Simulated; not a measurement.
`FCCCC(F)F` at its PBE0-D4/def2-TZVP geometry, where that method's forces vanish. Charge 0, multiplicity 1.

```xyz
14

F    -1.8853    0.3930   -0.7705
C    -1.6034    0.2377    0.5800
C    -0.3283   -0.5404    0.7800
C     0.9274    0.1425    0.2537
C     1.0781    0.0971   -1.2448
F     2.2448    0.7040   -1.5964
F     1.1618   -1.1959   -1.6643
H    -2.4533   -0.2810    1.0322
H    -1.5296    1.2415    1.0123
H    -0.4317   -1.5328    0.3321
H    -0.2197   -0.6961    1.8584
H     1.8192   -0.3367    0.6674
H     0.9526    1.1931    0.5592
H     0.2674    0.5741   -1.7992
```

(1) What forces (eV/Å) does r2SCAN-D4/def2-TZVPP give on these atoms? (Estimate.)

Answers

(1) The calculation gave: 
```
F1  -0.048  0.031 -0.358
C2  -0.019  0.009  0.358
C3  -0.020 -0.125  0.058
C4   0.105  0.066  0.064
C5  -0.360  0.206  0.103
F6   0.331  0.157 -0.088
F7   0.024 -0.362 -0.101
H8  -0.007  0.001 -0.001
H9   0.003  0.009 -0.001
H10  0.000  0.003 -0.004
H11 -0.007 -0.002 -0.003
H12  0.006  0.001 -0.014
H13 -0.001  0.003  0.001
H14 -0.006  0.006 -0.014
```

Wall-clock times of runs on this molecule (14 atoms): PBE0-D4/def2-TZVPP single point, 4.6 s; r2SCAN-D4/def2-TZVPP single point, 7.5 s; PBE0-D4/def2-TZVP relaxation, 39 s; PBE0-D4/def2-TZVP vibrational analysis, 5.3 min. They ran on 4 threads of Arm Neoverse V2. The hosts were shared, and the program was a development build.
